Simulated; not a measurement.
Results at the PBE0-D4/def2-TZVP geometry: LUMO energy (PBE0/def2-TZVPP) -0.46 eV; HOMO energy (B3LYP/def2-TZVPP) -5.56 eV; HOMO–LUMO gap (B3LYP/def2-TZVPP) 4.88 eV.

Task: Which molecule gave them?
A. `CC[SiH2]C#N`
B. `BB1CC1`
C. `C=C1[SiH2]N1C`
D. `C#C[SiH2]N`

Result: C. The others give `C#C[SiH2]N`: -0.24, -7.42, 6.96; `BB1CC1`: -1.50, -7.16, 5.46; `CC[SiH2]C#N`: -0.48, -8.85, 8.14.

B3LYP here is the variant with VWN-RPA as its local correlation; programs differ in this.

Wall times of runs on species here: PBE0-D4/def2-TZVP vibrational analysis (4 runs), 1.7 to 2.8 min each. They ran on 2 to 4 threads of AMD EPYC 7B13 or Intel Xeon Platinum 8259CL (where recorded). Some shared hosts; development build.
